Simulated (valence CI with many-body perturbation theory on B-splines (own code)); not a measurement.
The numbers below are computed, except where a source is named.
**Db90+: what the settings do**

Method: configuration interaction combined with many-body perturbation theory (CI+MBPT): five valence electrons over a frozen Dirac-Fock core [Ne], a basis of 6 s, 6 p, 5 d, 3 f, 1 g functions for each j, with the one-electron correlation potential Σ1 (screened to all orders), the two-electron term Σ2, the three-electron term Σ3, Breit, model QED; selected single and double excitations, second order for the rest, scaled by the run's own slope (own B-spline code, finite nucleus).

The last digits are not significant, and no measured levels were compared; by estimate large intervals hold to a few tenths of a per cent, small ones and those within an open d or f shell to about a per cent. Among the levels kept, up to 870 cm⁻¹ of a level comes from second order outside the variational space, and about a tenth of that is noise between levels of different J, which matters for small intervals.

The reference run has the lowest level (3s^2 3p1/2^2 3p3/2) J=3/2 and an ionisation energy of 13882.2 eV. Its largest variational space holds 10000 state functions.

Levels are named by their leading jj configuration (3d3/2^4 stands for four electrons in 3d with j = 3/2), which in mixed levels can hold well under half, so a name can repeat and another be missing. Letters in brackets count levels of one name in rising energy.

Changed runs:
A. averaging of valence orbitals over low configurations on → off
B. factor on the speed of light 1 → 100; QED terms on → off
C. screening of Σ1 on → off; Davidson tolerance 2e-05 → 0.0003
D. Davidson tolerance 2e-05 → 0.03 (bad on purpose)

Excitation energies of the reference run in cm⁻¹, and shifts in cm⁻¹:

| Level | Reference | A | C | D |
| --- | --- | --- | --- | --- |
| (3s^2 3p1/2^2 3d3/2) J=3/2 | 2929110 | +150 | +6.2 | 0 |
| (3s^2 3p1/2^2 3d5/2) J=5/2 | 6381500 | +214 | +34 | +0.1 |
| (3s^2 3p1/2 3p3/2^2) J=3/2 | 16565800 | +31 | +34 | +0.1 |
| (3s^2 3p1/2 3p3/2^2) J=5/2 | 16692900 | +26 | +34 | +0.3 |
| (3s^2 3p1/2 3p3/2^2) J=1/2 | 16897000 | +20 | +34 | 0 |
| (3s 3p1/2^2 3p3/2^2) J=5/2 | 19102300 | +37 | +16 | -0.1 |
| (3s^2 3p1/2 3p3/2 3d3/2) J=3/2 [a] | 19343500 | +110 | +31 | -0.1 |
| (3s^2 3p1/2 3p3/2 3d3/2) J=5/2 [a] | 19432800 | +146 | +40 | -0.1 |
| (3s^2 3p1/2 3p3/2 3d3/2) J=1/2 [a] | 19446300 | +98 | +29 | 0 |
| (3s^2 3p1/2 3p3/2 3d3/2) J=1/2 [b] | 19511800 | +107 | +32 | 0 |
| (3s^2 3p1/2 3p3/2 3d3/2) J=3/2 [b] | 19529600 | +119 | +34 | -0.1 |
| (3s^2 3p1/2 3p3/2 3d3/2) J=7/2 | 19569800 | +152 | +40 | +0.4 |
| Ionisation energy (eV) | 13882.2 | +0.0008 | +0.0057 | 0 |

Run B ends with another lowest level, (3s^2 3p1/2 3p3/2^2) J=3/2, and an ionisation energy of 13406.5 eV.

Cost: 5 timed runs behind this took 15 to 17 s of wall time each (median 16 s), on one thread of Arm Neoverse V1. The hosts were shared with other jobs.
